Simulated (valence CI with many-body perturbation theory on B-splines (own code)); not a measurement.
## Level structure of Lv XI

Method: configuration interaction combined with many-body perturbation theory (CI+MBPT): six valence electrons over a frozen Dirac-Fock core [Rn] 5f14, radial functions for each j: 7 s, 7 p, 8 d, 6 f, 4 g, 1 h, with the one-electron correlation potential Σ1, the two-electron term Σ2, the three-electron term Σ3, Breit, model QED; selected CI, second order for the rest, scaled by the run's own slope (own B-spline code, finite nucleus).

No measured spectrum was set against this ion. As an estimate, terms of the open shell hold to 2 to 4 % of their energy, and close levels can change places. Core correlation moves these levels by up to 4700 cm⁻¹, and in measured spectra 5 to 20 % of such shifts remained as error; rates that hang on mixing are uncertain with them. Not all symmetries were solved, so the list stops early. Among the levels kept, up to 900 cm⁻¹ of a level comes from second order outside the variational space, and about a tenth of that is noise between levels of different J, which matters for small intervals. Only levels of the ground parity were solved; by the run's estimate the other parity begins above the list, which can be wrong where configurations are misplaced. The start configuration was taken from a lighter ion of the sequence.

Levels 1 to 6 of 6, with energies above the lowest level, (6d3/2^4 6d5/2^2) J=4. "Leading %" is the weight of the configuration and term that name the level; weights of strongly mixed levels are sums over their largest components and can fall short. In the jj column 3d3/2^4 stands for four electrons in 3d with j = 3/2. Lifetimes count E1, E2, E3, M1 and M2 decay at the calculated energies, and are blank where another channel may lead or the interval is too uncertain; long ones can be off by a factor of two.

```json
{"No.": "1", "Configuration": "6d⁶", "Term": "³F", "J": "4", "E (cm⁻¹)": "0.0", "Leading %": "38", "g": "1.272", "Second component": "35 % 6d⁶ ⁵D", "Lifetime": "", "Leading jj": "6d3/2^4 6d5/2^2 (94 %)"}
{"No.": "2", "Configuration": "6d⁶", "Term": "³P", "J": "2", "E (cm⁻¹)": "7343", "Leading %": "38", "g": "1.288", "Second component": "21 % 6d⁶ ³D", "Lifetime": "1270 s", "Leading jj": "6d3/2^4 6d5/2^2 (94 %)"}
{"No.": "3", "Configuration": "6d⁶", "Term": "³P", "J": "0", "E (cm⁻¹)": "24095", "Leading %": "50", "g": "", "Second component": "28 % 6d⁶ ¹S", "Lifetime": "5.51 s", "Leading jj": "6d3/2^4 6d5/2^2 (85 %)"}
{"No.": "4", "Configuration": "6d⁶", "Term": "⁵D", "J": "3", "E (cm⁻¹)": "45433", "Leading %": "66", "g": "1.381", "Second component": "19 % 6d⁶ ³F", "Lifetime": "398 μs", "Leading jj": "6d3/2^3 6d5/2^3 (94 %)"}
{"No.": "5", "Configuration": "6d⁶", "Term": "⁵D", "J": "4", "E (cm⁻¹)": "48713", "Leading %": "42", "g": "1.176", "Second component": "22 % 6d⁶ ³H", "Lifetime": "392 μs", "Leading jj": "6d3/2^3 6d5/2^3 (93 %)"}
{"No.": "6", "Configuration": "6d⁶", "Term": "⁵D", "J": "1", "E (cm⁻¹)": "50124", "Leading %": "50", "g": "1.294", "Second component": "28 % 6d⁶ ³P", "Lifetime": "361 μs", "Leading jj": "6d3/2^3 6d5/2^3 (94 %)"}
```

The ionisation energy to 6d⁵ ⁴P5/2 of the next ion comes out as 161.93 eV. All 6 levels together are meant to be complete up to 57251 cm⁻¹.

Time and hardware: the calculation behind this took 40 min of wall time on one thread of Intel Xeon at 2.3 GHz. The host was shared with other jobs, which can slow a run.
